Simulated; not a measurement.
Computed with an electronic-structure code on PBE0-D4/def2-TZVP structures; ΔE is electronic, products minus reactants. CBS: MP2 limit from def2 TZ/QZ plus the TZ coupled-cluster correction, frozen cores. This one scheme is used for every species. Functionals use def2-TZVPP. B3LYP here is the variant with VWN-RPA as its local correlation; programs differ in this. One conformer a species, not always the lowest.

Reaction (ligand exchange at a B–C bond): `COB(C)N` + H₂S → `COB(N)S` + CH₄

Question: Is it downhill or uphill in electronic energy at CCSD(T)/CBS, and by how much? (Estimate.)

Answer: The calculation gave: Downhill: ΔE = -0.59 eV.

Question: What do these levels give: r2SCAN-D4, B3LYP-D4, ωB97X-V, ωB97M-V, MP2/def2-TZVPP, MP2/CBS(def2)? (An estimate is asked.)

Answer: The calculation gave: r2SCAN-D4 -0.65, B3LYP-D4 -0.61, ωB97X-V -0.59, ωB97M-V -0.57, MP2/def2-TZVPP -0.63, MP2/CBS(def2) -0.65 eV.

Largest T1 diagnostic among the species: 0.012.

Wall-clock times of runs on species here: PBE0-D4/def2-TZVP relaxation (4 runs), 0.6 to 54 s each. They ran on 2 to 4 threads of AMD EPYC 7R13 or Arm Neoverse V1 (where recorded), plus one NVIDIA H100 GPU for one of the runs. Some shared hosts and GPUs; development build.
